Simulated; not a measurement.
Relaxation of C3H7AlS (12 atoms, charge 0, multiplicity 1), to a largest force component of 0.02 eV/Å in at most 40 steps.

The calculation used RKS PBE-D4/STO-3G.

```xyz
12
Properties=species:S:1:pos:R:3:forces:R:3
C -0.255 1.375 1.333 -0.89 1.37 1.35
C -0.646 0.353 0.587 2.44 0.77 -1.02
C 0.118 -0.061 -0.631 2.45 -1.53 0.08
Al 1.113 -1.802 -0.263 -0.96 -0.50 -0.17
S -0.953 -0.249 -2.066 -0.62 1.48 -0.72
H 0.557 2.046 1.063 0.54 0.16 -0.15
H -0.866 1.690 2.197 0.25 -0.03 0.14
H -1.465 -0.219 0.879 -2.43 -1.63 0.69
H 0.945 0.696 -0.824 -0.76 -0.40 0.13
H 0.691 -3.083 -1.135 0.56 1.34 0.83
H 2.070 -1.943 0.965 -0.49 0.23 -0.85
H -1.232 1.142 -2.071 -0.08 -1.24 -0.31
```

Problem. Where does it end, and by what steps?

Solution. It converged. Limits of this set-up: minimal basis. After 16 steps the energy has fallen by 0.523 eV; H10 moved furthest, 1.04 Å.

```csv
step,energy less start (eV),largest force component (eV/Å),accepted
0,0.0000,2.451,yes
1,-0.3930,0.971,yes
2,-0.4641,0.491,yes
3,-0.4858,0.310,yes
4,-0.4869,0.288,yes
5,-0.4938,0.064,yes
6,-0.4982,0.072,yes
7,-0.5028,0.237,yes
8,-0.5066,0.163,yes
9,-0.5117,0.211,yes
10,-0.5060,0.264,no
11,-0.5181,0.045,yes
12,-0.5200,0.099,yes
13,-0.5211,0.106,yes
14,-0.5227,0.049,yes
15,-0.5232,0.028,yes
16,-0.5235,0.016,yes
```

```xyz
12
Properties=species:S:1:pos:R:3
C -0.297 1.249 1.423
C -0.616 0.331 0.486
C 0.232 -0.022 -0.735
Al 1.029 -1.703 -0.182
S -0.775 -0.176 -2.265
H 0.621 1.853 1.354
H -0.938 1.434 2.299
H -1.558 -0.242 0.599
H 1.013 0.758 -0.854
H 0.191 -2.959 -0.226
H 2.440 -1.682 0.360
H -1.266 1.106 -2.225
```

Time of the run: 30 s on 1 thread of Arm Neoverse V2 (shared host), peak memory 0.11 GiB.
